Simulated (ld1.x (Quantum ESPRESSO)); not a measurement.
**Dy (Z = 66): PAW pseudisation with PW91, scalar-relativistic reference atom.**

The input file (ld1.x (Quantum ESPRESSO) 7.5):

```
&input
   title='Dy', zed=66., rel=1, dft='PW91', iswitch=3,
   config='[Xe] 4f10 5d0 6s1.75 6p0.25',
   nld=4, rlderiv=3.00, eminld=-6.0, emaxld=5.0, deld=0.02
 /
 &inputp
   pseudotype=3, lpaw=.true., tm=.true., lloc=-1, rcloc=1.15,
   nlcc=.false.,
   which_augfun='PSQ', rmatch_augfun=1.00,
   file_pseudopw='Dy.UPF', file_wfcaegen='ae.wfc', file_wfcncgen='nc.wfc', file_beta='beta', file_chi='chi', file_wfcusgen='us.wfc'
 /
8
5S  1  0   2.00   0.00  2.20  2.75  0.0
6S  2  0   1.75   0.00  2.20  2.75  0.0
5P  2  1   6.00   0.00  2.05  2.60  0.0
6P  3  1   0.25   0.00  2.05  2.60  0.0
5D  3  2   0.00   0.00  1.95  2.55  0.0
5D  3  2   0.00   4.00  1.95  2.55  0.0
4F  4  3  10.00   0.00  1.25  1.40  0.0
4F  4  3   0.00   1.20  1.25  1.40  0.0
 &test
   configts(1)='4f10 5s2 5p6 5d0 6s1.75 6p0.25'
 /
```

Command:

```bash
ld1.x < Dy.in > Dy.out
```

Resulting log (shortened: banner, matrices, multipoles, cross overlaps and the repeated all-electron block are left out):

```
Program LD1 v.7.5
     --------------------------- All-electron run ----------------------------

     Dy
     scalar relativistic calculation

     atomic number is 66.00
     dft =PW91   lsd =0 sic =0 latt =0  beta=0.20 tr2=1.0E-14
     Exchange-correlation= PW91
                           (   1   4   2   2   0   0   0)
     mesh =1265 r(mesh) = 100.51885 a.u. xmin = -7.00 dx = 0.01250
     1 Ry =  13.60569312 eV, c = 137.03599908

     n l     nl                  e(Ry)          e(Ha)          e(eV)
     1 0     1S 1( 2.00)     -3944.5454     -1972.2727    -53668.2736
     2 0     2S 1( 2.00)      -656.8846      -328.4423     -8937.3703
     2 1     2P 1( 6.00)      -582.8340      -291.4170     -7929.8609
     3 0     3S 1( 2.00)      -146.2337       -73.1168     -1989.6102
     3 1     3P 1( 6.00)      -123.5054       -61.7527     -1680.3759
     4 0     4S 1( 2.00)       -28.9421       -14.4710      -393.7773
     4 1     4P 1( 6.00)       -21.4609       -10.7304      -291.9902
     3 2     3D 1(10.00)       -94.2873       -47.1437     -1282.8444
     5 0     5S 1( 2.00)        -3.6283        -1.8141       -49.3650
     5 1     5P 1( 6.00)        -1.8951        -0.9475       -25.7840
     4 2     4D 1(10.00)       -11.2768        -5.6384      -153.4280
     4 3     4F 1(10.00)        -0.2605        -0.1302        -3.5436
     5 2     5D 1( 0.00)        -0.1094        -0.0547        -1.4883
     6 0     6S 1( 1.75)        -0.2943        -0.1471        -4.0037
     6 1     6P 1( 0.25)        -0.1001        -0.0500        -1.3616

     final scf error:  4.8E-15 reached in  38 iterations

     Etot =  -24317.213795 Ry,  -12158.606898 Ha, -330852.548507 eV

     Ekin =   26237.486794 Ry,   13118.743397 Ha,  356979.193637 eV
     Encl =  -59507.643319 Ry,  -29753.821659 Ha, -809642.733467 eV
     Eh   =    9481.677685 Ry,    4740.838842 Ha,  129004.796870 eV
     Exc  =    -528.734955 Ry,    -264.367478 Ha,   -7193.805547 eV

     normalization and overlap integrals

     s(1S/1S) =  1.000000  <r> =   0.0211  <r2> =    0.0006  r(max) =   0.0134
     s(2S/2S) =  1.000000  <r> =   0.0898  <r2> =    0.0095  r(max) =   0.0760
     s(2P/2P) =  1.000000  <r> =   0.0794  <r2> =    0.0077  r(max) =   0.0614
     s(3S/3S) =  1.000000  <r> =   0.2345  <r2> =    0.0628  r(max) =   0.2145
     s(3P/3P) =  1.000000  <r> =   0.2334  <r2> =    0.0631  r(max) =   0.2118
     s(4S/4S) =  1.000000  <r> =   0.5299  <r2> =    0.3169  r(max) =   0.4955
     s(4P/4P) =  1.000000  <r> =   0.5616  <r2> =    0.3588  r(max) =   0.5145
     s(3D/3D) =  1.000000  <r> =   0.2121  <r2> =    0.0528  r(max) =   0.1734
     s(5S/5S) =  1.000000  <r> =   1.3009  <r2> =    1.9073  r(max) =   1.1593
     s(5P/5P) =  1.000000  <r> =   1.5461  <r2> =    2.7275  r(max) =   1.3302
     s(4D/4D) =  1.000000  <r> =   0.6097  <r2> =    0.4317  r(max) =   0.5341
     s(4F/4F) =  1.000000  <r> =   0.8804  <r2> =    1.0868  r(max) =   0.5408
     s(5D/5D) =  1.000000  <r> =   3.4168  <r2> =   15.1390  r(max) =   2.0862
     s(6S/6S) =  1.000000  <r> =   4.0735  <r2> =   18.9300  r(max) =   3.4396
     s(6P/6P) =  1.000000  <r> =   5.9795  <r2> =   41.5948  r(max) =   4.7605

     ------------------------ End of All-electron run ------------------------

     --------------------- Generating PAW atomic setup --------------------

      Generating local potential from pseudized AE potential:
      Matching radius rcloc =   1.1500

      Local pseudo, rcloc= 1.145 Estimated cut-off energy=    18.94 Ry

      Computing core charge for PAW:

       r > 0.75 : true rho core
       r < 0.75 : rho core = a sin(br)/r    a=  53.87  b=   3.49

      Integrated core pseudo-charge :  15.85
      Wfc-us  5S rcutus= 2.747  Estimated cut-off energy=     7.78 Ry
      Wfc-us  6S rcutus= 2.747  Estimated cut-off energy=    15.83 Ry
      Wfc-us  5P rcutus= 2.613  Estimated cut-off energy=    12.61 Ry
      Wfc-us  6P rcutus= 2.613  Estimated cut-off energy=    23.54 Ry
      Wfc-us  5D rcutus= 2.548  Estimated cut-off energy=    17.29 Ry
      Wfc-us  5D rcutus= 2.548  Estimated cut-off energy=    16.35 Ry
      Wfc-us  4F rcutus= 1.398  Estimated cut-off energy=    81.30 Ry
      Wfc-us  4F rcutus= 1.398  Estimated cut-off energy=   129.59 Ry

     Required augmentation: PSQ   radius:    1.000000

     Q pseudized with Bessel functions
     Expected ecutrho=     684.9645 due to l1=  3   l2=  3

     Estimated PAW energy = -779.817708 Ryd

     ------------------- End of pseudopotential generation -------------------

     Computing logarithmic derivative in   3.01655
     Computing logarithmic derivative in   3.01655
     Computing the partial wave expansion
     R is outside the sphere for l=    0 j= 0.00
     R is outside the sphere for l=    0 j= 0.00
     R is outside the sphere for l=    1 j= 0.00
     R is outside the sphere for l=    1 j= 0.00
     R is outside the sphere for l=    2 j= 0.00
     R is outside the sphere for l=    2 j= 0.00
     R is outside the sphere for l=    3 j= 0.00
     R is outside the sphere for l=    3 j= 0.00

     ---------------------- Testing the pseudopotential ----------------------

     Dy
     scalar relativistic calculation

     atomic number is 66.00   valence charge is 20.00
     dft = SLA  PW   GGX  GGC   lsd =0 sic =0 latt =0  beta=0.20 tr2=1.0E-14
     mesh =1265 r(mesh) = 100.51885 xmin = -7.00 dx = 0.01250

     n l     nl             e AE (Ry)        e PS (Ry)    De AE-PS (Ry)
     4 3     4F   1(10.00)       -0.26045       -0.26064        0.00018
     1 0     5S   1( 2.00)       -3.62826       -3.62840        0.00014
     2 1     5P   1( 6.00)       -1.89509       -1.89520        0.00012
     3 2     5D   1( 0.00)       -0.10939       -0.10945        0.00005
     2 0     6S   1( 1.75)       -0.29427       -0.29430        0.00004
     3 1     6P   1( 0.25)       -0.10007       -0.10009        0.00002

     eps = 9.8E-15  iter = 24

     Etot =  -24317.213795 Ry,  -12158.606898 Ha, -330852.548507 eV
     Etotps =  -779.817722 Ry,    -389.908861 Ha,  -10609.960621 eV

     Ekin =     562.382176 Ry,     281.191088 Ha,    7651.599303 eV
     Encl =   -1096.498698 Ry,    -548.249349 Ha,  -14918.624789 eV
     Ehrt =     283.033425 Ry,     141.516712 Ha,    3850.865917 eV
     Ecxc =    -528.734625 Ry,    -264.367313 Ha,   -7193.801053 eV

     ---------------------- End of pseudopotential test ----------------------
```

The ghost test of this file was not conclusive. Its overlap operator is not positive definite in a basis up to 400 Ry (lowest eigenvalue s -0.25, p -0.62), so the file is unfit for use: the generalised eigenproblem breaks down once the basis is large enough, and its test numbers describe a broken file.

Generation and configuration tests took about 2.8 s on one core of a shared server CPU.
